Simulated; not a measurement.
`[SiH3]O[SiH](S)Cl` and `C[SiH](S)O[SiH3]` differ in one atom or group.

PBE0-D4/def2-TZVP geometries, multiplicity 1. Each molecule was computed in one conformer, which needn't be the lowest.

```
                                          property  `[SiH3]O[SiH](S)Cl`
             HOMO energy (ωB97M-V/def2-TZVPP) / eV               -10.09
           HOMO–LUMO gap (ωB97M-V/def2-TZVPP) / eV                11.70
                 HOMO energy (PBE/def2-TZVPP) / eV                -6.62
    size of the dipole moment (PBE/def2-TZVPP) / D                 1.03
                 LUMO energy (PBE/def2-TZVPP) / eV                -1.03
size of the dipole moment (ωB97M-V/def2-TZVPP) / D                 1.04
```

(1) Give the same properties after the change, and the shifts. (Best estimate.)

Answers

(1) Computed: 
```tsv
property	`C[SiH](S)O[SiH3]`	shift
HOMO energy (ωB97M-V/def2-TZVPP) / eV	-9.81	0.28
HOMO–LUMO gap (ωB97M-V/def2-TZVPP) / eV	11.55	-0.15
HOMO energy (PBE/def2-TZVPP) / eV	-6.35	0.27
size of the dipole moment (PBE/def2-TZVPP) / D	0.65	-0.38
LUMO energy (PBE/def2-TZVPP) / eV	-0.74	0.29
size of the dipole moment (ωB97M-V/def2-TZVPP) / D	0.64	-0.40
```

With PBE0 the HOMO rises by 0.29 eV and the LUMO rises by 0.21 eV, so the gap narrows by about 0.08 eV. PBE moves the HOMO by 0.27 eV and ωB97M-V by 0.28 eV. Dipoles are sizes alone; their direction can turn.

Positive LUMOs are unbound, so they and the gaps depend on the basis.

Wall times of runs on species here (10 to 13 atoms): PBE0-D4/def2-TZVPP single point (2 runs), 5.5 to 6.5 s each; wB97M-V/def2-TZVPP single point (2 runs), 18 to 23 s each; PBE0-D4/def2-TZVP relaxation (2 runs), 4.2 to 6.5 min each. They ran on 4 threads of Arm Neoverse V1. The hosts were shared, and the program was a development build.
